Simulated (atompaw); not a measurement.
# Os (Z = 76) PAW (atompaw): all-electron and pseudo phase curves

atompaw 4.2.0.5 input, output lines left out:

```
Os 76
LDA-PW scalarrelativistic loggrid 2001 logderivrange -2 5 176
6 6 5 4 0 0
6 1 0
5 2 6
0 0 0
c
c
c
c
c
v
c
c
c
c
v
c
c
v
c
2
3.00 2.75 2.35 2.05
y
0.5
n
y
0.7
n
y
1.3
n
custom polynom vanderbiltortho besselshape
3 0 troulliermartins
3.00
2.90
3.00
3.00
3.00
3.00
```

The phase is arctan(r·u′/u) with u = r·R(r), unwrapped; energies in Ry, scanned from -2 to 5 Ry. A pole is an energy at which the radial function vanishes at the test radius. The pseudo phase is shifted by a multiple of π to meet the all-electron one at the reference energy, and phase errors are pseudo minus all-electron; the curves can meet again beyond the range given. Levels narrower than the energy grid can be missing from the lists of poles.

**Question.** For each channel, where are the poles, and over which energies does the pseudopotential scatter like the atom?

**Answer.**

```json
{"channel": "s", "radius (bohr)": "3.01", "reference energy (Ry)": "-0.47", "poles, all-electron": "0.74", "poles, pseudo": "-1.82, 0.74", "unbroken range about the reference energy with phases within 0.05 rad": "-1.8 to 3.2", "phase error 1 Ry above the reference energy (rad)": "-0.000"}
{"channel": "p", "radius (bohr)": "3.01", "reference energy (Ry)": "-0.10", "poles, all-electron": "2.03", "poles, pseudo": "2.03", "unbroken range about the reference energy with phases within 0.05 rad": "below 4.9", "phase error 1 Ry above the reference energy (rad)": "+0.000"}
{"channel": "d", "radius (bohr)": "3.01", "reference energy (Ry)": "-0.47", "poles, all-electron": "-0.24, 4.31", "poles, pseudo": "-0.24, 4.35", "unbroken range about the reference energy with phases within 0.05 rad": "the whole range", "phase error 1 Ry above the reference energy (rad)": "+0.000"}
```

Note: ghost states, extra bound levels that the all-electron valence spectrum of the same l lacks: p at -47.0 eV, s at -25.0 eV. A true bound ghost makes a file unfit for plane-wave use.

Phases in the s channel:

| E (Ry) | all-electron | pseudo |
| --- | --- | --- |
| -2.00 | 1.253 | 4.393 |
| -1.76 | 1.211 | 1.213 |
| -1.52 | 1.150 | 1.150 |
| -1.28 | 1.051 | 1.051 |
| -1.04 | 0.866 | 0.866 |
| -0.80 | 0.451 | 0.451 |
| -0.56 | -0.376 | -0.376 |
| -0.32 | -1.007 | -1.007 |
| -0.08 | -1.280 | -1.280 |
| 0.16 | -1.415 | -1.415 |
| 0.40 | -1.496 | -1.496 |
| 0.64 | -1.552 | -1.552 |
| 0.88 | -1.595 | -1.595 |
| 1.12 | -1.631 | -1.631 |
| 1.36 | -1.663 | -1.663 |
| 1.60 | -1.695 | -1.695 |
| 1.84 | -1.728 | -1.729 |
| 2.08 | -1.766 | -1.767 |
| 2.32 | -1.812 | -1.813 |
| 2.56 | -1.871 | -1.875 |
| 2.80 | -1.955 | -1.963 |
| 3.04 | -2.088 | -2.108 |
| 3.28 | -2.327 | -2.379 |
| 3.52 | -2.796 | -2.926 |
| 3.76 | -3.487 | -3.646 |
| 4.00 | -3.982 | -4.085 |
| 4.24 | -4.234 | -4.301 |
| 4.48 | -4.371 | -4.420 |
| 4.72 | -4.455 | -4.495 |
| 4.96 | -4.512 | -4.547 |

Time and hardware: the atompaw run behind this took 13 s (wall time) on one thread (processor not recorded).
